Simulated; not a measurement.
Computed with an electronic-structure code on PBE0-D4/def2-TZVP structures; ΔE is electronic, products minus reactants. CCSD(T)/CBS is the MP2 limit (def2-TZVPP, def2-QZVPP) plus CCSD(T) − MP2 in def2-TZVPP, frozen cores. Functionals use def2-TZVPP. For Br outer-core shells are correlated without core-valence functions, which leaves a few kJ/mol of doubt a bond. Scalar relativity is left out up to krypton. Each species was taken in one conformer, which may not be the lowest. Close contacts that the SMILES don't draw, and that count in the energies: Br···Al 2.67 Å in `[CH3][AlH][SiH2]Br`.

Reaction (redistribution): `[CH3][AlH][SiH2]Br` + `C=NB(C)[SiH3]` → `C=[N][AlH][SiH2]Br` + `CB(C)[SiH3]`

`[CH3][AlH][SiH2]Br`:

```xyz
10

C     0.613   -0.715    1.590
Al    0.017   -0.824   -0.264
Si   -0.104    1.209   -1.563
Br   -2.166    0.682   -0.525
H     0.540    0.300    1.986
H     1.658   -1.031    1.673
H     0.022   -1.374    2.233
H    -0.296   -2.156   -1.061
H     0.180    2.584   -1.068
H    -0.464    1.324   -3.002
```

`C=NB(C)[SiH3]`:

Cartesian coordinates in Å:
```
C -0.095 -0.789 2.318
N -0.162 -0.372 1.148
B -0.199 0.075 -0.127
C -1.545 0.516 -0.822
Si 1.584 0.140 -1.089
H 0.065 -0.107 3.158
H -0.194 -1.853 2.550
H -1.478 1.557 -1.152
H -2.417 0.417 -0.172
H -1.719 -0.077 -1.725
H 1.883 1.526 -1.554
H 1.559 -0.727 -2.303
H 2.717 -0.308 -0.231
```

`C=[N][AlH][SiH2]Br`:

Cartesian coordinates in Å:
```
C -0.064 -1.176 2.140
N -0.314 -1.044 0.930
Al -0.610 -0.758 -0.763
Si 0.316 1.364 -1.565
Br 1.337 2.394 0.147
H 0.852 -1.666 2.502
H -0.742 -0.811 2.925
H -1.409 -1.835 -1.599
H 1.339 1.215 -2.637
H -0.705 2.317 -2.080
```

`CB(C)[SiH3]`:

```xyz
13

C    -1.430    0.768   -0.283
B    -0.005    0.187   -0.022
C     1.258    1.099   -0.125
Si    0.176   -1.789    0.413
H    -2.176    0.056   -0.640
H    -1.779    1.091    0.712
H    -1.439    1.663   -0.912
H     2.056    0.857    0.581
H     1.682    0.892   -1.121
H     1.047    2.172   -0.094
H     0.065   -2.566   -0.860
H     1.471   -2.166    1.050
H    -0.926   -2.263    1.300
```

| level | ΔE (eV) |
| --- | --- |
| PBE-D4 | 0.61 |
| r2SCAN-D4 | 0.50 |
| PBE | 0.60 |
| HF/def2-TZVPP | 0.00 |
| SCS-MP2/def2-TZVPP | 0.33 |
| CCSD/def2-TZVPP | 0.32 |
| HF/def2-QZVPP | 0.00 |
| MP2/def2-QZVPP | 0.41 |

What does CCSD(T)/CBS give? (Estimate.)

Computed: +0.38 eV. The listed levels differ from it by 0.23, 0.12, 0.22, -0.38, -0.05, -0.06, -0.38, 0.03 eV.

Largest T1 diagnostic among the species: 0.015.

From PBE to PBE0 (25 % exact exchange), in def2-TZVPP and without D4, ΔE moves by −0.10 eV. In def2-TZVPP, CCSD(T) changes the Hartree–Fock value by +0.38 eV (the triples alone add +0.07 eV) and MP2 changes it by +0.41 eV.

CCSD(T)/CBS has its own doubt, a few kJ/mol and more with outer-core shells, so smaller differences from it don't rank the levels.

Wall times of runs on species here (10 to 13 atoms): PBE-D4/def2-TZVPP single point (4 runs), 1.9 to 4.5 s each; PBE0-D4/def2-TZVPP single point (4 runs), 2.2 to 6 s each; r2SCAN-D4/def2-TZVPP single point (4 runs), 3.5 to 9.5 s each; PBE0-D4/def2-TZVP relaxation (4 runs), 44 to 80 s each; PBE0-D4/def2-TZVP vibrational analysis (2 runs), 1.8 to 3.6 min each; CCSD(T)/def2-TZVPP single point (4 runs), 86 s to 4.2 min each. They ran on 4 threads of various Arm Neoverse and Intel Xeon processors (where recorded). Some hosts were shared, and the program was a development build.
